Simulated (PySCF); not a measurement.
Calculation: r2SCAN-D4/def2-TZVP run with PySCF. Gas-phase values, no solvent. One relaxed conformer stands for a flexible species; it need not be the lowest. Delta-SCF ions had no search for a lower state. Excitations are Tamm–Dancoff values on a coarser integration grid. The basis has no diffuse functions, so Rydberg states are missing or too high.

Reference species (SMILES): `C(=N/[H])/N=B` (neutral, multiplicity 1).

```
Quantity                                   Value
--------------------------------------  --------
vertical ionisation energy (Delta-SCF)  10.16 eV
S1–T1 gap (TDA)                          1.12 eV
HOMO                                    -6.81 eV
S1 oscillator strength                     0.003
```

Changed species: `[H]/N=C\B=N`.

### Question
Give the shifts of the vertical ionisation energy (Delta-SCF), S1–T1 gap (TDA), HOMO and S1 oscillator strength.

### Answer
the vertical ionisation energy (Delta-SCF) drops by 0.03 eV, to 10.13 eV; the S1–T1 gap (TDA) drops by 0.07 eV, to 1.05 eV; the HOMO increases by 0.04 eV, to -6.77 eV; the S1 oscillator strength is nearly the same.
